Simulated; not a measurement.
The numbers below are computed, except where a source is named.
Ionisation of the protactinium ion Pa2+, [Rn] 5f2 6d1, to [Rn] 5f2 as the strength of local exchange is varied. Code: a radial shooting solver on a logarithmic mesh with Libxc functionals. Model: scalar-relativistic Kohn-Sham, Slater X-alpha exchange (alpha = 2/3 is LDA exchange), no correlation, spin-polarised, spherical densities, finite nucleus; open shells are filled with parallel spins first (spin-orbit coupling, left out, can overturn this in heavy ions); Fermi nuclear charge, rms radius 5.6995 fm.

| alpha | E(Pa2+) (hartree) | exchange (hartree) | IE (eV) | -e of the level emptied (eV) | <r> of it (bohr) |
|---|---|---|---|---|---|
| 0.607 | -27127.2112 | -399.1789 | 16.816 | 13.162 (6d) | 2.887 |
| 0.667 | -27167.0041 | -439.2854 | 17.422 | 13.730 (6d) | 2.832 |
| 0.871 | -27302.7401 | -576.5137 | 19.607 | 15.805 (6d) | 2.659 |
| 0.969 | -27368.1881 | -642.9123 | 20.723 | 16.876 (6d) | 2.584 |
| 0.974 | -27371.5315 | -646.3083 | 20.781 | 16.932 (6d) | 2.581 |
| 1.027 | -27406.9963 | -682.3546 | 21.403 | 17.531 (6d) | 2.543 |
| 1.031 | -27409.6748 | -685.0787 | 21.451 | 17.577 (6d) | 2.540 |

NIST Atomic Spectra Database: 18.6 +/- 0.4 eV (semi-empirical). The Delta-SCF value meets it near alpha = 0.78. Open shells are spherical and high-spin; term and fine-structure splittings are not resolved. Spin-orbit splitting is averaged out at the scalar-relativistic level.

Time and hardware: 14 timed runs behind this took 0.29 to 0.34 s of wall time each (median 0.31 s), on one thread (processor not recorded).
